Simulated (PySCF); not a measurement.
H₂AsF₃Sn (SMILES [F][Sn]([F])([F])[AsH2]), singlet, at the geometry of the source list (all electrons, no relativity).

Here is a job for PySCF.
```python
from pyscf import gto, scf, mcscf
import numpy

mol = gto.M(
    atom='''
F    -1.968700   -0.540700    1.769600
Sn   -0.834400   -0.057600    0.142800
F    -1.573800    1.659800   -0.662700
F    -1.157700   -1.483900   -1.270100
As    1.711400    0.145500    0.704400
H     1.834600    1.197400   -0.363600
H     1.988600   -0.920400   -0.320400
''',
    basis='sto-3g',
    charge=0,
    spin=0,
    verbose=4,
)

mf = scf.RHF(mol)
mf.kernel()
mc = mcscf.CASSCF(mf, 2, 2)
mc.fix_spin_(ss=0.0)
mc = mc.state_average_([0.5, 0.5])
mc.kernel()
```

What SCF-reference dipole moment does SA2-CASSCF(2,2)/STO-3G in PySCF give?

1.31 D

Predict the total energy of the lowest state from SA2-CASSCF(2,2)/STO-3G.

-8467.8740 Eh

Estimate the number of basis functions that SA2-CASSCF(2,2)/STO-3G returns for this input.

62

What is the computed SCF-reference Mulliken (on the basis functions themselves) charges in atom order (SA2-CASSCF(2,2)/STO-3G)?

F1 -0.30, Sn2 0.96, F3 -0.30, F4 -0.30, As5 0.13, H6 -0.09, H7 -0.09

Predict the SCF-reference HOMO energy from SA2-CASSCF(2,2)/STO-3G.

-7.56 eV

What nuclear repulsion energy does SA2-CASSCF(2,2)/STO-3G give?

894.1164 Eh
